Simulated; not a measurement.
Results at the PBE0-D4/def2-TZVP geometry: HOMO energy (PBE/def2-TZVPP) -6.26 eV; size of the dipole moment (ωB97M-V/def2-TZVPP) 2.32 D; HOMO energy (ωB97M-V/def2-TZVPP) -9.73 eV.

Each molecule was computed in one conformer, which needn't be the lowest.

**Question.** Which molecule gave them?
A. `CO[SiH](C)N`
B. `C[Si]([SiH3])(Cl)Cl`
C. `[SeH][SiH2][SeH]`
D. `CO[Si](N)([SiH3])Cl`

**Answer.** D. The others give `C[Si]([SiH3])(Cl)Cl`: -6.88, 1.95, -10.10; `[SeH][SiH2][SeH]`: -5.92, 0.02, -9.15; `CO[SiH](C)N`: -5.94, 2.11, -9.82.

Wall times of runs on species here: PBE0-D4/def2-TZVP vibrational analysis (2 runs), 67 s to 3.2 min each. They ran on 4 threads of Arm Neoverse V2 (where recorded). Some shared hosts; development build.
